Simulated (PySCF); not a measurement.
Intended: triethylamine (C₆H₁₅N), singlet, at a GFN2-xTB geometry, CCSD/STO-3G (PySCF).

PySCF was given this input:
```python
from pyscf import gto, scf, cc

mol = gto.Mole()
mol.atom = '''
C    -1.65734729    1.96293200   -0.08726551
C    -0.58248885    1.15358805   -0.80450976
N     0.23592547    0.36494374    0.10301469
C    -0.50408012   -0.59603970    0.90204749
C    -1.19431138   -1.73832383    0.14501123
C     1.39296132   -0.18535539   -0.58531764
C     2.41612174   -0.79803091    0.36471871
H    -1.22489425    2.47232377    0.76976579
H    -2.06324031    2.70711693   -0.76848101
H    -2.47666120    1.33453075    0.25169408
H    -1.04989212    0.53526331   -1.59167111
H     0.09442522    1.85333510   -1.30480418
H     0.19226591   -1.01977462    1.62811825
H    -1.25382218   -0.03962832    1.46766311
H    -0.47019606   -2.34008150   -0.39900618
H    -1.92648327   -1.35302233   -0.56059299
H     1.10990088   -0.92862616   -1.35202467
H     1.86994548    0.64990246   -1.10779590
H     2.08029684   -1.75413693    0.75732531
H     3.35000295   -0.96193364   -0.16783802
H     2.60085512   -0.12073685    1.19426353
'''
mol.basis = 'sto-3g'
mol.verbose = 4
mol.build()

mf = scf.RHF(mol)
mf.kernel()

mycc = cc.CCSD(mf)
mycc.kernel()
print('E(CCSD) = %.10f' % mycc.e_tot)
```

What the program printed (banner, timings and long lists left out):

```
Traceback (most recent call last):
  File "input.py", line 29, in <module>
  File "site-packages/pyscf/gto/mole.py", line 2604, in build
  File "site-packages/pyscf/gto/mole.py", line 2392, in nelec
RuntimeError: Electron number 57 and spin 0 are not consistent
Note mol.spin = 2S = Nalpha - Nbeta, not 2S+1
```

What went wrong, and how is it mended?

The line of atom 17 (H) was lost. The program stops before any SCF cycle: `RuntimeError: Electron number 57 and spin 0 are not consistent`. Mend: put the missing hydrogen line back.
```diff
+    H    -1.70911395   -2.38175945    0.85417407
```
The mended run converges to -287.39678 Eh.
